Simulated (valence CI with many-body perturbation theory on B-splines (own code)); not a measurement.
**Cn⁸⁰⁺: calculated level list**

Level of theory: configuration interaction combined with many-body perturbation theory (CI+MBPT): four valence electrons over a frozen Dirac-Fock core [Ar] 3d10, radial functions for each j: 11 s, 11 p, 10 d, 8 f, 5 g, 2 h, with the one-electron correlation potential Σ1, the two-electron term Σ2, the three-electron term Σ3, Breit, model QED; selected CI, second order for the rest, scaled by the run's own slope (own B-spline code, finite nucleus).

No measured spectrum was set against this ion. As an estimate, large intervals hold to a few tenths of a per cent, small ones and those within an open d or f shell to about a per cent. Among the levels kept, up to 630 cm⁻¹ of a level comes from second order outside the variational space, and about a tenth of that is noise between levels of different J, which matters for small intervals. The start configuration was taken from a lighter ion of the sequence.

Levels 91 to 135 of 173, with energies above the lowest level, (4s^2 4p1/2^2) J=0. "Leading %" is the weight of the configuration and term that name the level; weights of strongly mixed levels are sums over their largest components and can fall short. In the jj column 3d3/2^4 stands for four electrons in 3d with j = 3/2.

```
No.  Configuration  Term  J  E (eV)  Leading %      g                   Leading jj
 91        4s²4p4f    ³D  3  2756.3         42  1.140      4s^2 4p3/2 4f7/2 (98 %)
 92        4s²4p4f    ³F  4  2758.1         58  1.148      4s^2 4p3/2 4f7/2 (90 %)
 93        4s²4p4f    ¹D  2  2770.6         57  1.042      4s^2 4p3/2 4f7/2 (97 %)
 94          4p³4d   ³F°  4  2806.8         48  1.231   4p1/2^2 4p3/2 4d5/2 (92 %)
 95          4p³4d   ³D°  2  2816.2         32  1.207   4p1/2^2 4p3/2 4d5/2 (92 %)
 96          4p³4d   ³D°  3  2831.7         42  1.206   4p1/2^2 4p3/2 4d5/2 (90 %)
 97          4p³4d   ³D°  1  2839.4         28  1.081   4p1/2^2 4p3/2 4d5/2 (90 %)
 98        4s4p4d²   ⁵G°  3  2862.1         25  1.073  4s 4p1/2 4d3/2 4d5/2 (76 %)
 99        4s4p4d²   ⁵G°  4  2864.8         19  1.049  4s 4p1/2 4d3/2 4d5/2 (72 %)
100        4s4p4d²   ⁵D°  2  2866.2         21  1.159  4s 4p1/2 4d3/2 4d5/2 (84 %)
101        4s4p4d²   ⁵P°  1  2870.4         35  1.750  4s 4p1/2 4d3/2 4d5/2 (96 %)
102         4s²4d²    ³F  4  2870.5         73  1.177          4s^2 4d5/2^2 (96 %)
103         4s²4d²    ¹D  2  2875.0         47  1.187          4s^2 4d5/2^2 (97 %)
104        4s4p4d²   ³H°  5  2876.6         22  1.092  4s 4p1/2 4d3/2 4d5/2 (67 %)
105        4s4p4d²   ³H°  4  2883.1         24  0.980  4s 4p1/2 4d3/2 4d5/2 (81 %)
106        4s4p²4f   ⁵G°  2  2883.6         25  0.926  4s 4p1/2 4p3/2 4f5/2 (79 %)
107        4s4p²4f   ⁵G°  3  2884.2         34  1.028  4s 4p1/2 4p3/2 4f5/2 (74 %)
108        4s4p²4f   ⁵F°  1  2885.2         71  0.261  4s 4p1/2 4p3/2 4f5/2 (95 %)
109        4s4p4d²   ³G°  3  2888.0         36  1.003  4s 4p1/2 4d3/2 4d5/2 (84 %)
110         4s²4d²    ¹S  0  2890.6         62                 4s^2 4d5/2^2 (98 %)
111        4s4p²4f   ⁵G°  4  2892.6         27  1.128  4s 4p1/2 4p3/2 4f5/2 (61 %)
112        4s4p4d²   ⁵G°  2  2894.8         10  0.991  4s 4p1/2 4d3/2 4d5/2 (84 %)
113        4s4p²4f   ³G°  4  2895.4         31  1.116  4s 4p1/2 4p3/2 4f5/2 (76 %)
114        4s4p²4f   ³F°  3  2896.8         18  1.127  4s 4p1/2 4p3/2 4f5/2 (55 %)
115        4s4p4d²   ³D°  1  2898.3         46  0.954  4s 4p1/2 4d3/2 4d5/2 (88 %)
116        4s4p4d²   ³P°  0  2901.5         49         4s 4p1/2 4d3/2 4d5/2 (97 %)
117        4s4p²4f   ³F°  2  2902.6         20  1.098  4s 4p1/2 4p3/2 4f5/2 (60 %)
118        4s4p²4f   ³P°  1  2911.4         29  1.105  4s 4p1/2 4p3/2 4f5/2 (89 %)
119        4s4p4d²   ³G°  3  2911.6         12  1.019  4s 4p1/2 4d3/2 4d5/2 (61 %)
120        4s4p4d²   ³P°  2  2913.3         12  1.380  4s 4p1/2 4d3/2 4d5/2 (70 %)
121        4s4p²4f   ³F°  3  2913.3         11  1.159  4s 4p1/2 4d3/2 4d5/2 (50 %)
122        4s4p²4f   ³P°  0  2913.4         63         4s 4p1/2 4p3/2 4f5/2 (98 %)
123        4s4p²4f   ³H°  5  2913.7         23  1.113  4s 4p1/2 4p3/2 4f5/2 (64 %)
124        4s4p²4f   ³G°  3  2917.8         48  0.945  4s 4p1/2 4p3/2 4f5/2 (81 %)
125        4s4p²4f   ³D°  2  2919.1         13  1.080  4s 4p1/2 4d3/2 4d5/2 (50 %)
126        4s4p4d²   ³F°  4  2919.3         14  1.126  4s 4p1/2 4d3/2 4d5/2 (45 %)
127        4s4p²4f   ³F°  2  2924.6         41  0.777  4s 4p1/2 4p3/2 4f5/2 (93 %)
128         4p²4d²    ³F  2  2927.6         41  0.772       4p1/2^2 4d3/2^2 (99 %)
129        4s4p4d²   ¹P°  1  2928.0         14  1.092  4s 4p1/2 4d3/2 4d5/2 (72 %)
130        4s4p²4f   ³H°  4  2930.3         25  1.020  4s 4p1/2 4p3/2 4f5/2 (60 %)
131        4s4p²4f   ³F°  2  2931.1         20  0.946  4s 4p1/2 4p3/2 4f5/2 (56 %)
132        4s4p²4f   ³D°  1  2935.7         46  0.840  4s 4p1/2 4p3/2 4f5/2 (72 %)
133        4s4p²4f   ⁵F°  5  2937.8         48  1.293  4s 4p1/2 4p3/2 4f7/2 (99 %)
134        4s4p²4f   ³D°  3  2942.0         30  1.133  4s 4p1/2 4p3/2 4f7/2 (72 %)
135        4s4p²4f   ³G°  4  2944.3         35  1.220  4s 4p1/2 4p3/2 4f7/2 (82 %)
```

Where two levels of one J and parity lie close, their mixing, g and order are uncertain.

The calculation behind this took 2.4 min on one thread of Arm Neoverse V2. The host was shared with other jobs.
